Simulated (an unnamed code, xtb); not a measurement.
**CBBrO: where a starting geometry ends**

The starting geometry of this gas-phase triplet was built from a drawn formula by distance geometry and a force field; its bonds are those of `[B]C(=O)Br`.

```yaml
atoms:
  - { symbol: C, position_ang: [-0.1553, -0.5470, 1.3299] }
  - { symbol: B, position_ang: [-0.3033, -0.4973, -0.2175] }
  - { symbol: Br, position_ang: [0.4774, -2.1117, 2.1738] }
  - { symbol: O, position_ang: [-0.4581, 0.4510, 1.9971] }
```

Q: Predict what becomes of its bonds when it is optimised with r2SCAN-D4/def2-SVP.

A: It rearranges, giving a structure given below by its coordinates. Contacts that open: C1–Br3 (1.89 → 3.23 Å). Contacts that close: B2–Br3 (2.99 → 1.85 Å).

The energy falls by 3.24 eV over 15 steps:

```json
{"step": "1", "E − E(last) (eV)": "3.237"}
{"step": "3", "E − E(last) (eV)": "3.038"}
{"step": "4", "E − E(last) (eV)": "2.709"}
{"step": "6", "E − E(last) (eV)": "1.844"}
{"step": "7", "E − E(last) (eV)": "1.219"}
{"step": "9", "E − E(last) (eV)": "0.279"}
{"step": "10", "E − E(last) (eV)": "0.145"}
{"step": "12", "E − E(last) (eV)": "0.005"}
{"step": "13", "E − E(last) (eV)": "0.000"}
{"step": "15", "E − E(last) (eV)": "0.000"}
```

Final geometry (Å):

```yaml
atoms:
  - { symbol: C, position_ang: [-0.3780, 0.1327, 1.4591] }
  - { symbol: B, position_ang: [0.0387, -1.1632, 1.0963] }
  - { symbol: Br, position_ang: [0.6414, -2.9076, 1.0651] }
  - { symbol: O, position_ang: [-0.7414, 1.2331, 1.6628] }
```

From the same start GFN2-xTB reaches the same bonding as this run.

No frequencies were run, so the end isn't proven a minimum. Open shells are spin-unrestricted. The triplet needn't be the ground state. Run with the unnamed code, 2.9 min on 1 thread of Intel(R) Xeon(R) Processor @ 2.50GHz (Skylake/Cascade Lake) (shared host).
